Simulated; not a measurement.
input.yaml

```yaml
crystal:
  periodic: [false, false, false]
  atoms:
    - { symbol: Ge, position_ang: [0.0, 0.0, 0.0] }
    - { symbol: H, position_ang: [0.0, 0.0, 1.9] }
    - { symbol: H, position_ang: [1.4616, 0.0, -0.5162] }
    - { symbol: H, position_ang: [-0.73, 1.2648, -0.5162] }
    - { symbol: H, position_ang: [-0.73, -1.2648, -0.5162] }
    - { symbol: O, position_ang: [-1.9644, 0.0, 0.6527] }
    - { symbol: H, position_ang: [-2.5095, -0.6297, 0.0813] }
    - { symbol: H, position_ang: [-0.9937, 0.0, 1.8011] }
basis:
  gaussian: { orbitals: def2-SVP }
hamiltonian:
  xc: pbe0
  dispersion: d4
relax:
  f_tol: 0.15
  max_steps: 25
  restrain:
    - { distance: [0, 5], at: 2.97, k: 30.0 }
    - { distance: [7, 1], at: 1.86, k: 30.0 }
    - { distance: [0, 1], at: 1.55, k: 30.0 }
    - { distance: [7, 5], at: 1.01, k: 30.0 }
output:
  orbitals: {}
```

Run as:

```bash
$ dft run input.yaml --threads 1 --pin off --max-ram 2048MiB --backend cpu --events-out ev --progress --plain --runs-dir out
```

Hardware: 1 thread of Intel(R) Xeon(R) 6975P-C (Granite Rapids) (shared host).

Question: Roughly how long does this run take, and how much memory?

Answer: 15 s, with a peak of 0.16 GiB, for 11 ionic steps.
